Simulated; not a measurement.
Rn2+, configuration [Xe] 4f14 5d8 6s2 6p4 7p2 (not the ground configuration). Calculated with a radial shooting solver on a logarithmic mesh with Libxc functionals: scalar-relativistic Kohn-Sham, XLYP, spin-polarised, spherical densities, point nucleus; open shells are filled with parallel spins first (spin-orbit coupling, left out, can overturn this in heavy ions).

Radial electron density D(r) = 4 pi r^2 rho(r):

```
   r/bohr * D(r) (the largest magnitude, 165, reaches the edge; | marks zero)
 0.003394 |                      *
 0.004674 |                             *
 0.006436 |                                    *
 0.008793 |                                       *
  0.01211 |                                       *
  0.01668 |                                    *
  0.02297 |                                    *
  0.03163 |                                             *
  0.04355 |                                                      *
  0.05998 |                                                  *
   0.0826 |                                          *
   0.1137 |                                                  *
   0.1566 |                                              *
   0.2157 |                              *
   0.2971 |                                  *
   0.4091 |                             *
   0.5634 |             *
   0.7759 |         *
    1.068 |     *
     1.46 |  *
     2.01 |*
    2.768 *
    3.812 *
     5.25 *
     7.23 *
    9.956 *
```

D(r) has 4 maxima, at r = 0.00976, 0.0464, 0.129, 0.327 bohr, and minima at 0.0191, 0.0826, 0.232 bohr, inside which lie 1.85, 10.94, 30.04 electrons.

Cost: the calculation behind this needed 0.36 s of wall time on one thread (processor not recorded).
